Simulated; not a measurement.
Ra LXXXII, configuration [He] 2s2 2p3 (the NIST ground configuration). All-electron calculation, non-relativistic Kohn-Sham, exchange-only LDA, spin-polarised, spherical densities, point nucleus; open shells are filled with parallel spins first (spin-orbit coupling, left out, can overturn this in heavy ions); relativity is left out, which matters for an element this heavy. Program: a radial shooting solver on a logarithmic mesh with Libxc functionals.

Normalised radial functions P(r) = r R(r), r in bohr:

```
   r/bohr * 2p down (the largest magnitude, 4.02, reaches the edge; | marks zero)
  0.00092 *
 0.001115 *
 0.001351 *
 0.001637 *
 0.001983 |*
 0.002403 |*
 0.002888 |*
   0.0035 | *
  0.00424 |  *
 0.005138 |   *
 0.006225 |     *
 0.007543 |       *
  0.00914 |          *
  0.01107 |             *
  0.01342 |                  *
  0.01626 |                        *
   0.0197 |                              *
  0.02387 |                                      *
  0.02892 |                                             *
  0.03505 |                                                  *
  0.04246 |                                                      *
  0.05145 |                                                      *
  0.06185 |                                                  *
  0.07494 |                                          *
   0.0908 |                               *
     0.11 |                    *
   0.1333 |           *
   0.1615 |    *
   0.1957 | *
   0.2371 *
```

2p down (empty): eigenvalue -23441 eV, 0 radial nodes, <r> = 0.0590 bohr, 90 % of the charge inside 0.0946 bohr.

Time and hardware: the calculation behind this took 0.12 s on one thread (processor not recorded).
